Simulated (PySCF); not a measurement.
Al(Cl)(OH)2(NH3) (AlClH₅NO₂), SMILES N.[OH][Al]([OH])[Cl] (of its parts, which are bonded in the computed structure), neutral, multiplicity 1.

The structure is a stationary point at r2SCAN-D4/def2-SVP. The structure was generated by enumeration; whether it is a known compound was not checked. The values are those of a single conformer.

The numbers are results of r2SCAN-D4/def2-SVP (PySCF), not measurements.

Frequencies are harmonic and unscaled.

```
mode  ν (cm⁻¹)  IR (km/mol)  Raman (Å⁴/amu)  depolarisation  moving atoms (share of kinetic energy)
----  --------  -----------  --------------  --------------  --------------------------------------
1           32          9.8             0.5            0.75                   H 63 %, O 24 %, N 9 %
2          119          2.9             0.5            0.74         N 36 %, H 25 %, Cl 21 %, O 12 %
3          150          1.4             0.0               –                                  H 98 %
4          177         14.8             1.0            0.75         H 43 %, O 24 %, Al 17 %, N 12 %
5          204        111.5             2.5            0.64                 H 64 %, O 16 %, Cl 10 %
6          215         62.9             0.8            0.75                 O 53 %, H 22 %, Cl 16 %
7          254        126.8             0.9            0.74                 O 65 %, H 17 %, Cl 11 %
8          272         30.5             1.9            0.63         H 38 %, O 25 %, Al 19 %, N 14 %
9          451         31.3             5.1            0.05  Cl 41 %, Al 24 %, O 17 %, N 9 %, H 9 %
10         504         17.3             0.4            0.66                 N 36 %, Al 36 %, H 23 %
11         561        201.4             1.0            0.75                          H 84 %, O 16 %
12         610        111.8             2.6            0.16                  H 64 %, O 22 %, Al 8 %
13         654         23.4             1.0            0.75                          H 73 %, N 19 %
14         658        164.5             1.3            0.63          H 67 %, N 12 %, Al 12 %, O 9 %
15         775        121.5             3.9            0.10                 O 49 %, Al 34 %, H 15 %
16         901        147.2             0.4            0.75                         Al 50 %, O 41 %
17        1187        251.4             0.1            0.60                          H 81 %, N 19 %
18        1615         23.9             6.7            0.75                                  H 95 %
19        1618         25.9             6.2            0.75                                  H 95 %
20        3457         19.8            86.6            0.00                                  H 98 %
21        3591         73.9            35.5            0.75                           H 92 %, N 8 %
22        3599         66.0            33.3            0.75                           H 92 %, N 8 %
23        3952         69.0            69.1            0.75                                  H 94 %
24        3954         73.7           127.5            0.10                                  H 94 %
```
